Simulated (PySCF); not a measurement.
PySCF 2.14 output of an unrestricted r2SCAN calculation on a single atom or ion in cc-pwCVTZ-X2C (13s12p10d8f4g1h, 202 functions), with scalar relativity by spin-free X2C-1e:

```
SCF conv_tol = 1e-09
number electrons alpha = 51  beta = 46
    J. W. Furness, A. D. Kaplan, J. Ning, J. P. Perdew, and J. Sun.,  J. Phys. Chem. Lett. 11, 8208-8215 (2020)
    J. W. Furness, A. D. Kaplan, J. Ning, J. P. Perdew, and J. Sun.,  J. Phys. Chem. Lett. 11, 9248-9248 (2020)
    J. W. Furness, A. D. Kaplan, J. Ning, J. P. Perdew, and J. Sun.,  J. Phys. Chem. Lett. 11, 8208-8215 (2020)
    J. W. Furness, A. D. Kaplan, J. Ning, J. P. Perdew, and J. Sun.,  J. Phys. Chem. Lett. 11, 9248-9248 (2020)
cycle= 1 E= -32077.9485377371  delta_E= -0.0311  |g|= 0.229  |ddm|= 0.604
cycle= 2 E= -32077.936347061  delta_E= 0.0122  |g|= 0.407  |ddm|= 0.175
cycle= 3 E= -32077.9537784373  delta_E= -0.0174  |g|= 0.0208  |ddm|= 0.11
cycle= 4 E= -32077.9538215459  delta_E= -4.31e-05  |g|= 0.00294  |ddm|= 0.0154
cycle= 5 E= -32077.9538236028  delta_E= -2.06e-06  |g|= 0.000817  |ddm|= 0.00858
cycle= 6 E= -32077.9538239615  delta_E= -3.59e-07  |g|= 0.00022  |ddm|= 0.00589
cycle= 7 E= -32077.95382405  delta_E= -8.85e-08  |g|= 7.01e-05  |ddm|= 0.00397
cycle= 8 E= -32077.9538240803  delta_E= -3.03e-08  |g|= 2.55e-05  |ddm|= 0.00336
cycle= 9 E= -32077.9538240836  delta_E= -3.35e-09  |g|= 7.91e-06  |ddm|= 0.000973
cycle= 10 E= -32077.9538240841  delta_E= -4.84e-10  |g|= 3.72e-06  |ddm|= 0.000106
converged SCF energy = -32077.9538240841  <S^2> = 8.7608424  2S+1 = 6.0036131
```

The run itself started from symmetry-adapted Hartree-Fock orbitals and held the occupation by maximum overlap, on a logarithmic radial grid, so the iterations belong to that start.

Which element, charge and spin multiplicity is this?

Bk (berkelium, neutral), multiplicity 6; the state was [Rn] 5f9 7s2, one real determinant.

⟨L²⟩ = 24.04 against 30 for a pure H term, so this real determinant mixes terms. Spin-orbit coupling, absent here, splits the open shell strongly.

Cost: the PySCF run behind this took 52 s on one thread of Arm Neoverse V2. The host was shared with other jobs, which can slow a run. Work shared with other runs, such as the integrals, isn't counted.
